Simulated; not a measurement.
One change: `[CH3][GeH]([SH])[Cl]` becomes `C[O][GeH]([CH3])[SH]`.

PBE0-D4/def2-TZVP geometries, multiplicity 1. Each molecule was computed in one conformer, which needn't be the lowest.

Scalar relativity is left out up to krypton.

| property | `[CH3][GeH]([SH])[Cl]` |
| --- | --- |
| LUMO energy (B3LYP/def2-TZVPP) / eV | -0.54 |
| HOMO energy (PBE0/def2-TZVPP) / eV | -7.63 |
| HOMO–LUMO gap (PBE0/def2-TZVPP) / eV | 7.38 |
| LUMO energy (ωB97M-V/def2-TZVPP) / eV | 1.73 |
| HOMO energy (PBE/def2-TZVPP) / eV | -6.38 |
| HOMO–LUMO gap (B3LYP/def2-TZVPP) / eV | 6.83 |

Problem. What does the change do to each property? (Estimate.)

Solution. Computed: 
```tsv
property	`C[O][GeH]([CH3])[SH]`	shift
LUMO energy (B3LYP/def2-TZVPP) / eV	0.14	0.68
HOMO energy (PBE0/def2-TZVPP) / eV	-7.42	0.21
HOMO–LUMO gap (PBE0/def2-TZVPP) / eV	7.85	0.47
LUMO energy (ωB97M-V/def2-TZVPP) / eV	2.20	0.47
HOMO energy (PBE/def2-TZVPP) / eV	-6.14	0.24
HOMO–LUMO gap (B3LYP/def2-TZVPP) / eV	7.30	0.47
```

With PBE0 the HOMO rises by 0.21 eV and the LUMO rises by 0.68 eV, so the gap widens by about 0.47 eV. PBE moves the HOMO by 0.24 eV and ωB97M-V by 0.18 eV.

B3LYP here is the variant with VWN-RPA as its local correlation; programs differ in this.

Positive LUMOs are unbound, so they and the gaps depend on the basis.

Wall times of runs on species here (9 to 13 atoms): PBE0-D4/def2-TZVPP single point (2 runs), 3 to 4.9 s each on 2 threads, plus one NVIDIA H100 GPU for one of the runs; PBE0-D4/def2-TZVP vibrational analysis, 33 s on one NVIDIA H100 GPU, with 2 threads. The processor was AMD EPYC 7R13. The hosts and some GPUs were shared, so the times are rough. The program was a development build.
